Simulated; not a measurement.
Consider the cleavage of the Si–B bond: `CB[SiH2]OC` + `O[SiH](O)O` → `CO[SiH2]O[SiH](O)O` + `BC`.

Isolated molecules relaxed with PBE0-D4/def2-TZVP; ΔE leaves out vibrations. CBS: MP2 limit from def2 TZ/QZ plus the TZ coupled-cluster correction, frozen cores. This one scheme is used for every species. Functionals use def2-TZVPP. Each species was taken in one conformer, which may not be the lowest.

| level | ΔE (kcal/mol) |
| --- | --- |
| PBE0-D4 | -33.8 |
| r2SCAN | -36.0 |
| SCS-MP2/def2-QZVPP | -39.8 |
| CCSD/CBS(def2) | -38.0 |

What does CCSD(T)/CBS give? (An estimate is asked.)

Computed: -37.5 kcal/mol. The listed levels differ from it by 3.7, 1.5, -2.3, -0.5 kcal/mol.

Largest T1 diagnostic among the species: 0.012.

From PBE to PBE0 (25 % exact exchange), in def2-TZVPP and without D4, ΔE moves by −2.4 kcal/mol. In def2-TZVPP, CCSD(T) changes the Hartree–Fock value by +4.9 kcal/mol (the triples alone add +0.5 kcal/mol) and MP2 changes it by +3.2 kcal/mol. The D4 term adds −0.9 kcal/mol with B3LYP and −0.5 kcal/mol with PBE0; it sums over pairs of atoms, weighted by their polarisabilities, and B3LYP, whose exchange is more repulsive, gets the larger term.

CCSD(T)/CBS has its own doubt, a few kJ/mol and more with outer-core shells, so smaller differences from it don't rank the levels.

B3LYP here is the variant with VWN-RPA as its local correlation; programs differ in this.

Wall-clock times of runs on species here (7 to 15 atoms): PBE0-D4/def2-TZVPP single point (4 runs), 1.3 to 8.5 s each on 2 to 4 threads, plus one NVIDIA H100 GPU for one of the runs; PBE0-D4/def2-TZVP vibrational analysis (3 runs), 38 s to 3.8 min each on 2 to 4 threads. They ran on AMD EPYC 7R13 or Arm Neoverse V1 (where recorded). Some hosts and some GPUs were shared with other jobs. The program was a development build.
